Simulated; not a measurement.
Two structures of CH$_{6}$ClFGe, singlet, reached by relaxing down either side of one saddle point (PBE0-D4/def2-TZVP). Energies are electronic, without zero-point energy. Basis: def2-TZVPP and def2-QZVPP; cores frozen in the correlated methods. Filled d shells of the heavier atoms are correlated. The def2 sets are not built for correlating such inner shells, so the correlated values are less sure here. Extrapolation: Hartree–Fock as exp(−7.88 √X), correlation as X^−2.97. First:

Ge1  (-0.622, 0.211, -0.965)
F2  (0.729, 1.342, -0.803)
H3  (-0.580, -0.209, -2.441)
H4  (-1.863, 1.051, -0.634)
C5  (-0.264, -1.215, 0.289)
H6  (1.444, 1.643, 0.853)
Cl7  (1.740, 1.646, 2.113)
H8  (-0.183, -0.809, 1.297)
H9  (-1.072, -1.948, 0.262)
H10  (0.672, -1.712, 0.030)
(Å)

Second:

Ge1  (-1.013, 0.490, -0.174)
F2  (2.564, 0.560, -0.615)
H3  (-1.010, 0.782, -1.679)
H4  (-2.397, 0.728, 0.445)
C5  (-0.211, -1.204, 0.304)
H6  (2.006, 1.157, -0.163)
Cl7  (0.242, 2.061, 0.706)
H8  (-0.181, -1.307, 1.388)
H9  (-0.803, -2.019, -0.116)
H10  (0.803, -1.248, -0.094)
(Å)

(1) Which bonds change from the first to the second?

(2) Give the saddle point's structure and its height above each. (To be estimated.)

No T1 diagnostic of these runs exceeds 0.012.

Results:

(1) CH₅FGe ([CH3][GeH2][F]) + HCl → CH₅ClGe ([CH3][GeH2][Cl]) + HF; bonds formed: Ge1–Cl7, F2–H6; bonds broken: Ge1–F2, H6–Cl7.

(2) By the calculation: 1.158 eV above the first and 1.358 eV above the second (CCSD(T) at an estimated basis limit (MP2 extrapolated from triple and quadruple zeta, plus CCSD(T) − MP2 in triple zeta)).
```csv
atom,x (Å),y (Å),z (Å)
Ge1,-0.5021,0.3976,-0.4692
F2,1.3740,1.1663,-1.0098
H3,-0.5651,0.2171,-2.0010
H4,-1.6379,1.3400,-0.0627
C5,-0.2671,-1.3058,0.4072
H6,1.4803,1.4922,-0.0289
Cl7,0.7529,1.5764,1.4769
H8,-0.5357,-1.2314,1.4585
H9,-0.8800,-2.0552,-0.0983
H10,0.7809,-1.5973,0.3275
```

Labels in which every atom is bracketed show which atoms are joined, not bond orders.

For scale, one of the runs: CCSD(T)/def2-TZVPP, 236 basis functions, launched by `dft run in.yaml --threads 8 --pin off --events-out ev --progress --plain --max-ram 19148MiB`. The run took 22 s on 8 CPU threads of an Intel Xeon 6975P-C (shared host), with 4.9 GiB of host memory at its peak.
